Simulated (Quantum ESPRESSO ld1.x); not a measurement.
Pa2+, 89 electrons, occupied as [Rn] 5f2 6d1.

All-electron calculation, Dirac Kohn-Sham, LDA (Slater exchange, VWN5 correlation), spin-unpolarised, spherical densities, point nucleus; open shells fill j = l - 1/2 first. Program: ld1.x of Quantum ESPRESSO 7.5.

Energy parts (eV):
| part | energy |
|---|---|
| total | -742534 |
| kinetic | 905615 |
| electron-nucleus | -1912304 |
| Hartree | 276536 |
| exchange-correlation | -12380 |

Orbitals (lengths in bohr, moments of r in powers of bohr):
orbital	occ.	eigenvalue (eV)	<r>	small-component weight
1s1/2	2	-112723	0.01387	1.24e-01
2s1/2	2	-20975.3	0.05747	2.92e-02
2p1/2	2	-20219.9	0.04661	2.93e-02
2p3/2	4	-16596.0	0.05671	2.49e-02
3s1/2	2	-5282.77	0.1496	1.00e-02
3p1/2	2	-4939.73	0.1407	9.96e-03
3p3/2	4	-4107.31	0.1589	8.66e-03
3d3/2	4	-3561.66	0.1370	8.55e-03
3d5/2	6	-3391.76	0.1424	8.22e-03
4s1/2	2	-1344.03	0.3258	3.62e-03
4p1/2	2	-1190.23	0.3243	3.52e-03
4p3/2	4	-974.186	0.3608	3.01e-03
4d3/2	4	-728.492	0.3581	2.80e-03
4d5/2	6	-688.656	0.3691	2.68e-03
4f5/2	6	-365.725	0.3597	2.34e-03
4f7/2	8	-355.455	0.3652	2.29e-03
5s1/2	2	-305.875	0.6823	1.15e-03
5p1/2	2	-246.674	0.7111	1.06e-03
5p3/2	4	-196.079	0.7911	8.84e-04
5d3/2	4	-109.670	0.8919	6.93e-04
5d5/2	6	-102.229	0.9207	6.56e-04
6s1/2	2	-58.3392	1.510	2.78e-04
6p1/2	2	-41.3860	1.690	2.21e-04
6p3/2	4	-33.0856	1.920	1.72e-04
5f5/2	2	-15.3433	1.531	2.67e-04
7s1/2	0	-14.7718	3.558	5.35e-05
5f7/2	0	-14.6233	1.575	2.54e-04
6d3/2	1	-14.4694	2.749	8.04e-05
6d5/2	0	-13.8284	2.852	7.45e-05
7p1/2	0	-10.9589	4.172	4.00e-05
7p3/2	0	-9.6386	4.624	3.40e-05

The highest occupied level is 6d3/2 at -14.469 eV. The configuration is held as typed, so some empty levels lie below it. The density falls to 0.001 e/bohr^3 at r = 4.09 bohr. For comparison, the ionisation energy in NIST's Atomic Spectra Database is 18.6 eV (semi-empirical). In exact Kohn-Sham theory the highest level is minus the ionisation energy, but local and semilocal functionals leave it too shallow, through self-interaction and a potential that decays too fast; potentials with the right tail come closer. Summed over all electrons, <r^2> = 62.12 bohr^2, which gives a Langevin (diamagnetic) susceptibility term of -49.2 x 10^-6 cm^3/mol.

Beside tabulated values, note that spin-unpolarised runs miss the spin-polarisation part of the exchange energy of open shells.

Cost: the run behind this took 1.3 s (wall time) on one thread (processor not recorded).
